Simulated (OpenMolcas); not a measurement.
Pa4+ in octahedral coordination: ligands and hosts compared

| Property | Result |
| --- | --- |
| Program | OpenMolcas 26.06 |
| Method | SS-CASPT2, IPEA 0.25 Eh, imaginary shift 0.1 Eh |
| Active space | 1 electron in 7 orbitals (5f) |
| Spin-orbit coupling | RASSI with atomic mean-field integrals over the reference wave functions |

Distances were set from a Shannon-type radius of the metal (high-spin where two are listed) plus a fixed donor radius (Br 1.91, Cl 1.76, H2O 1.36, O 1.38, F 1.31 Å), in hosts weighted 0.65 to 0.35 with the host's distance in the model lattice. Anionic complexes are neutralised by point charges, and hosts are embedded clusters. Ligand basis ANO-RCC-VDZP. States (labels of the rotation group of each site). Energies in cm-1 above the lowest state or level, χT in cm3 K/mol.

| Ligand or host | R (Å) | Metal basis | Outer charge (e at Å behind ligand) | Ground state | First state of that spin | First gap with spin-orbit (degeneracies) | Width of lowest J | χT at 300 K |
| --- | --- | --- | --- | --- | --- | --- | --- | --- |
| Br | 2.81 | ANO-RCC-VDZP | 0.33 at 2.8 | 2A2 | 2T2 560 | 1390 (2, 4) | 1387 | 0.335 |
| Cs2NaYBr6 | 2.794 | ANO-RCC-VDZP |  | 2A2 | 2T2 700 | 1550 (2, 4) | 1549 | 0.312 |
| Cl | 2.66 | ANO-RCC-VDZP | 0.33 at 2.4 | 2A2 | 2T2 740 | 1630 (2, 4) | 1630 | 0.303 |
| Cs2NaYCl6 | 2.646 | ANO-RCC-VDZP |  | 2A2 | 2T2 900 | 1890 (2, 4) | 1892 | 0.276 |
| Cs2ZrCl6 | 2.585 | ANO-RCC-VDZP |  | 2A2 | 2T2 1160 | 2240 (2, 4) | 2243 | 0.243 |
| H2O | 2.26 | ANO-RCC-VDZP |  | 2A2 | 2T2 1090 | 2640 (2, 4) | 2644 | 0.229 |
| O | 2.28 | ANO-RCC-VDZP | 1.3 at 2.6 | 2A2 | 2T2 2630 | 2930 (2, 4) | 2934 | 0.173 |
| F | 2.21 | ANO-RCC-VDZP | 0.33 at 2.6 | 2A2 | 2T2 2380 | 3400 (2, 4) | 3402 | 0.169 |
| Cs2NaYF6 | 2.199 | ANO-RCC-VDZP |  | 2A2 | 2T2 2510 | 3630 (2, 4) | 3627 | 0.158 |

The rows also differ in their outer charges, so part of each step comes from that.

The width of the lowest J multiplet rises in the order Br < Cs2NaYBr6 < Cl < Cs2NaYCl6 < Cs2ZrCl6 < H2O < O < F < Cs2NaYF6, by a factor of 2.61 from first to last.

Roots that are degenerate in the reference are averaged as groups; the widest CASPT2 spread within a group is 310 cm-1 (the 3-fold group of multiplicity 2 near 7330 cm-1 above the lowest state of its run, F). Shifts and gaps below about the spread of the groups concerned are not significant. Over all roots computed the reference weight is 0.68 in Br, 0.66 to 0.67 in Cl, 0.67 in Cs2NaYCl6, 0.67 in Cs2ZrCl6, 0.70 to 0.71 in H2O, 0.63 in O, 0.71 in F; a low but even weight reflects the number of correlated electrons. Splittings of an f shell from a small cluster at a set distance can be off by tens of per cent, mostly too small. The oxide ions are held by bare point charges, a crude embedding (holds for O). No measured value stands beside these numbers; the geometry is a model, was not optimised and need not be the one that this ion takes.

Time and hardware: 9 timed runs behind this (inputs of 7 to 19 atoms) took 25 to 93 s of wall time each (median 37 s), on one thread of various Arm Neoverse and Intel Xeon processors. Launch command: `OMP_NUM_THREADS=1 MOLCAS_MEM=2457 MOLCAS_PROJECT=a pymolcas a.inp > a.log`. The machines were shared with other jobs, which can slow a run.
